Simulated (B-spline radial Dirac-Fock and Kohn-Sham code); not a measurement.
**Two-hole binding energies of Cf**

System: atomic californium, configuration 1s2 2s2 2p6 3s2 3p6 3d10 4s2 4p6 4d10 4f14 5s2 5p6 5d10 5f10 6s2 6p6 7s1 7p1 (not the ground configuration).

Input of the calculation (task.json; shells as n, l, electrons):

```json
{"items": [{
  "Z": 98,
  "q": 0,
  "cfg": [[1, 0, 2], [2, 0, 2], [2, 1, 6], [3, 0, 2], [3, 1, 6], [3, 2, 10], [4, 0, 2], [4, 1, 6], [4, 2, 10], [4, 3, 14], [5, 0, 2], [5, 1, 6], [5, 2, 10], [5, 3, 10], [6, 0, 2], [6, 1, 6], [7, 0, 1], [7, 1, 1]],
  "A": 251,
  "rrms": 5.8435,
  "do": ["binding", "quiet", "double"]
}]}
```

Run with: `python xray_run.py task.json out`

These are calculated numbers from a radial atomic solver; the model is Dirac-Fock energy differences between relaxed states, corrected for Breit and QED terms. U is the two-hole binding energy less the two single-hole energies, the effective repulsion of the holes after relaxation. Each two-hole energy is an average over J within one jj subconfiguration.

| holes | E(a) (eV) | E(b) (eV) | E(ab) (eV) | U (eV) |
| --- | --- | --- | --- | --- |
| 1s⁻¹ 2p1/2⁻¹ | 134941.2 | 25113.7 | 160767.7 | 712.9 |
| 1s⁻¹ 3p1/2⁻¹ | 134941.2 | 6360.1 | 141513.9 | 212.6 |
| 1s⁻¹ 3d3/2⁻¹ | 134941.2 | 4491.9 | 139584.9 | 151.9 |
| 2s⁻² | 26025.4 | 26025.4 | 52406.3 | 355.6 |
| 2s⁻¹ 3p3/2⁻¹ | 26025.4 | 5131.9 | ? | ? |
| 2p3/2⁻¹ 3p1/2⁻¹ | 19911.5 | 6360.1 | 26422.8 | 151.3 |
| 3p1/2⁻² | 6360.1 | 6360.1 | 12833.3 | 113.0 |
| 3p1/2⁻¹ 3p3/2⁻¹ | 6360.1 | 5131.9 | 11584.5 | 92.5 |
| 3p3/2⁻² | 5131.9 | 5131.9 | 10351.5 | 87.7 |
| 3d3/2⁻¹ 3d5/2⁻¹ | 4491.9 | 4255.0 | 8853.2 | 106.3 |
| 4d3/2⁻² | 1001.8 | 1001.8 | 2039.7 | 36.1 |
| 4d5/2⁻² | 942.0 | 942.0 | 1919.2 | 35.2 |
| 5p1/2⁻¹ 5p3/2⁻¹ | 348.3 | 265.2 | 631.7 | 18.2 |
| 5d3/2⁻² | 147.1 | 147.1 | 311.0 | 16.9 |

Question: Give the missing two-hole energy and U.

Answer: E(ab) = 31285.2 eV and U = 127.9 eV.
